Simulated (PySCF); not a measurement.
A species of formula C9H9N has this rotational fingerprint, computed with PBE0/pcSseg-1 in PySCF (dipole) on a GFN2-xTB geometry, gas phase:

* Rotational constants: A = 2699, B = 1320, C = 891.4 MHz
* Dipole components: |μa| = 2.29 D, |μb| = 1.13 D, |μc| = 0.00 D
* Inertial defect: -3.18 u·Å²
* κ: -0.53

Question: Which candidate fits, each taken in the one conformer that was computed?
A. `[N:1]#[C:2][CH2:3][CH2:4][c:5]1[cH:6][cH:7][cH:8][cH:9][cH:10]1` with C2–C3–C4–C5 64°, C3–C4–C5–C6 -90° (3-phenylpropionitrile)
B. `[CH3:1][C:2]1=[CH:3][CH2:4][CH:5]=[CH:6][CH:7]=[C:8]1[C:9]#[N:10]` with C2–C3–C4–C5 -71°, C3–C4–C5–C6 71°, C5–C6–C7–C8 -35°, C1–C2–C8–C7 -142°
C. 1-methylindole (`CN1C=CC2=CC=CC=C21`)
D. `[CH2:1]=[C:2]=[C:3]([CH3:4])[c:5]1[cH:6][cH:7][n:8][cH:9][cH:10]1` with C2–C3–C5–C6 0°
E. `[NH2:1][CH2:2][C:3]#[C:4][c:5]1[cH:6][cH:7][cH:8][cH:9][cH:10]1` with H–N1–C2–C3 59° and -60°
F. `[CH2:1]=[C:2]=[CH:3][CH2:4][c:5]1[cH:6][cH:7][cH:8][cH:9][n:10]1` with C2–C3–C4–C5 -110°, C3–C4–C5–C6 76°

Answer: C. It is Cn1ccc2ccccc21, an asymmetric top. The candidates at the same level (rigid rotor, commonest isotopes):

```csv
SMILES,A (MHz),B (MHz),C (MHz),μa (D),μb (D),μc (D),Δ (u·Å²),point group,rotor
NCC#Cc1ccccc1,4537,567.1,507.1,1.10,0.38,0.01,-5.96,near Cs,near-prolate asymmetric top
CC1=CCC=CC=C1C#N,2293,1158,861.2,4.52,1.05,0.85,-69.84,C1,asymmetric top
C=C=C(C)c1ccncc1,2757,943.3,709.3,2.92,0.65,0.00,-6.54,Cs,asymmetric top
Cn1ccc2ccccc21,2699,1320,891.4,2.29,1.13,0.00,-3.18,–,asymmetric top
N#CCCc1ccccc1,2565,951.5,793.4,1.11,3.48,0.50,-91.17,C1,asymmetric top
C=C=CCc1ccccn1,3422,743.5,649.7,0.36,1.91,0.23,-49.56,C1,near-prolate asymmetric top
```

`CC1=CCC=CC=C1C#N` has A 15 % too low; `N#CCCc1ccccc1` has B 28 % too low; `NCC#Cc1ccccc1` has A 68 % too high; `C=C=CCc1ccccn1` has B 44 % too low; `C=C=C(C)c1ccncc1` has B 29 % too low. No structure here is proved a minimum.

Time and hardware: 6 timed runs behind this (PBE0/pcSseg-1 NMR shielding; inputs of 19 atoms) took 34 to 46 s of wall time each (median 40 s), on one thread of Arm Neoverse V2 (where recorded). Some hosts were shared with other jobs.
